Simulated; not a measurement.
`[SiH3][O][Zn][O][SiH3]` + `OB(O)F` → `OB(F)O[SiH3]` + `[OH][Zn][O][SiH3]`  (ligand exchange at the Si–O bond)

Gas-phase electronic energies from the program, PBE0-D4/def2-TZVP geometries. CCSD(T)/CBS adds triple-zeta CCSD(T) − MP2 to the extrapolated MP2 energy (def2 sets, frozen cores). Functionals use def2-TZVPP. Scalar relativity is left out up to krypton. One conformer a species, not always the lowest.

`[SiH3][O][Zn][O][SiH3]`:

```xyz
11

Si   -1.742   -2.044   -1.528
O    -1.188   -0.520   -1.426
Zn   -0.071    0.499   -0.544
O     1.032    1.617    0.230
Si    1.758    1.933    1.650
H    -0.665   -2.987   -1.943
H    -2.836   -2.096   -2.533
H    -2.274   -2.519   -0.218
H     2.574    0.774    2.113
H     2.651    3.109    1.485
H     0.760    2.236    2.715
```

`OB(O)F`:

Z-matrix (Å, degrees):
```
B
O 1 1.352
F 1 1.333 2 117.9
O 1 1.360 2 121.6 3 180.0
H 2 0.960 1 112.5 3 -180.0
H 4 0.960 1 113.1 2 -180.0
```

`OB(F)O[SiH3]`:

```xyz
9

O    -0.238    1.596   -0.710
B    -0.752    0.365   -0.970
F    -1.640    0.206   -1.954
O    -0.381   -0.710   -0.248
Si    0.671   -0.883    1.017
H    -0.578    2.282   -1.290
H     0.653   -2.317    1.384
H     0.228   -0.058    2.168
H     2.038   -0.481    0.604
```

`[OH][Zn][O][SiH3]`:

```xyz
8

O     0.190    0.291   -3.238
Zn   -0.074   -0.088   -1.537
O    -0.332   -0.636    0.109
Si   -0.014   -0.274    1.659
H    -0.023    1.190   -3.493
H    -0.531   -1.362    2.532
H     1.450   -0.127    1.902
H    -0.666    1.005    2.065
```

| level | ΔE (kcal/mol) |
| --- | --- |
| revPBE-D4 | 3.3 |
| CCSD/def2-SVP | 9.3 |
| MP2/def2-TZVPP | 4.6 |
| HF/CBS(def2) | 6.1 |

Task: What does CCSD(T)/CBS give? (An estimate is asked.)

Result: the program gave: +4.4 kcal/mol. The listed levels differ from it by -1.1, 4.9, 0.2, 1.7 kcal/mol.

Largest T1 diagnostic among the species: 0.016.

In def2-TZVPP, CCSD(T) changes the Hartree–Fock value by −1.4 kcal/mol (the triples alone add −0.2 kcal/mol) and MP2 by −1.5 kcal/mol. From PBE to PBE0 (25 % exact exchange), in def2-TZVPP and without D4, ΔE moves by +1.0 kcal/mol. Leaving LDA and LC-ωPBE aside and taking each functional with its dispersion term where it has one, the values, not all of them listed here, spread over 2.1 kcal/mol, from BLYP-D4 to PBE-QIDH.

Wall times of runs on species here (6 to 11 atoms): revPBE-D4/def2-TZVPP single point (4 runs), 1 to 6.5 s each on 2 to 4 threads, plus one NVIDIA H100 GPU for one of the runs; PBE-D4/def2-TZVPP single point (4 runs), 1.2 to 7.5 s each on 2 to 4 threads, plus one NVIDIA H100 GPU for one of the runs; CCSD(T)/def2-SVP single point (2 runs), 1.4 to 10 s each on 2 threads; CCSD(T)/def2-TZVPP single point (2 runs), 15 s to 4.7 min each on 2 threads. They ran on AMD EPYC 7R13 or Arm Neoverse V2 (where recorded). Some hosts and some GPUs were shared, so the times are rough. The program was a development build.
